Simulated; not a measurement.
Consider the ligand exchange at the In–Cl bond: `[CH3][In]([Cl])[Br]` + NH₃ → `[CH3][In]([NH2])[Br]` + HCl.

Gas-phase electronic energies from the program, PBE0-D4/def2-TZVP geometries. CCSD(T)/CBS adds triple-zeta CCSD(T) − MP2 to the extrapolated MP2 energy (def2 sets, frozen cores). This one scheme is used for every species. DFT in def2-TZVPP. B3LYP here is the variant with VWN-RPA as its local correlation; programs differ in this. def2 core potentials past Kr. For Br, In outer-core shells are correlated without core-valence functions, which leaves a few kJ/mol of doubt a bond. Scalar relativity is left out up to krypton. Each species was taken in one conformer, which may not be the lowest.

`[CH3][In]([Cl])[Br]`:

Cartesian coordinates in Å:
```
C 0.283 -0.085 -1.104
In -0.263 0.076 0.946
Cl -2.063 1.348 1.688
Br 0.910 -1.028 2.808
H 0.823 -1.016 -1.263
H -0.616 -0.053 -1.718
H 0.925 0.759 -1.358
```

NH₃:

Cartesian coordinates in Å:
```
N -0.208 0.045 0.185
H 0.117 -0.914 0.212
H -0.502 0.233 -0.766
H 0.593 0.636 0.370
```

`[CH3][In]([NH2])[Br]`:

```xyz
9

C     0.655   -1.282   -1.000
In   -0.079    0.023    0.512
N    -0.659    1.941    0.470
Br   -0.091   -0.787    2.870
H     1.659   -1.606   -0.727
H     0.008   -2.158   -1.056
H     0.680   -0.782   -1.967
H    -1.022    2.350   -0.377
H    -1.150    2.301    1.275
```

HCl:

Cartesian coordinates in Å:
```
Cl 0.186 -0.597 0.132
H -0.186 0.597 -0.132
```

```
             level  ΔE (kcal/mol)  difference from CCSD(T)/CBS
       LDA (SPW92)           23.7                         -1.5
         revPBE-D4           25.8                          0.6
         r2SCAN-D4           26.9                          1.7
           PBE0-D4           26.9                          1.7
          B3LYP-D4           26.7                          1.5
            B2PLYP           26.1                          0.9
              PBE0           27.0                          1.8
           r2SCANh           27.2                          2.0
       HF/def2-SVP           32.3                          7.1
      MP2/def2-SVP           26.5                          1.3
     CCSD/def2-SVP           27.0                          1.8
  CCSD(T)/def2-SVP           26.5                          1.3
   CCSD/def2-TZVPP           25.2                          0.0
CCSD(T)/def2-TZVPP           24.8                         -0.4
     HF/def2-QZVPP           30.3                          5.1
SCS-MP2/def2-QZVPP           25.3                          0.1
       CCSD(T)/CBS           25.2                            0
```

Largest T1 diagnostic among the species: 0.012.

From BLYP to BHLYP (50 % exact exchange), in def2-TZVPP and without D4, ΔE moves by +2.1 kcal/mol. In def2-TZVPP, CCSD(T) changes the Hartree–Fock value by −5.6 kcal/mol (the triples alone add −0.5 kcal/mol) and MP2 changes it by −5.5 kcal/mol.

CCSD(T)/CBS has its own doubt, a few kJ/mol and more with outer-core shells, so smaller differences from it don't rank the levels.

Wall times of runs on species here (2 to 9 atoms): revPBE-D4/def2-TZVPP single point (4 runs), 0.2 to 7.5 s each on 2 to 4 threads; PBE-D4/def2-TZVPP single point (4 runs), 0.25 to 7.5 s each on 2 to 4 threads; r2SCAN-D4/def2-TZVPP single point (4 runs), 0.6 to 16 s each on 2 to 4 threads; CCSD(T)/def2-QZVPP single point (2 runs), 0.95 to 10 s each on 2 threads; CCSD(T)/def2-TZVPP single point (4 runs), 0.25 s to 4.1 min each on 2 to 4 threads; PBE0-D4/def2-TZVP vibrational analysis (4 runs), 1.5 s to 3.6 min each on 2 to 4 threads. They ran on AMD EPYC 7R13 or Intel Xeon 6975P-C (where recorded). Some hosts were shared with other jobs. The program was a development build.
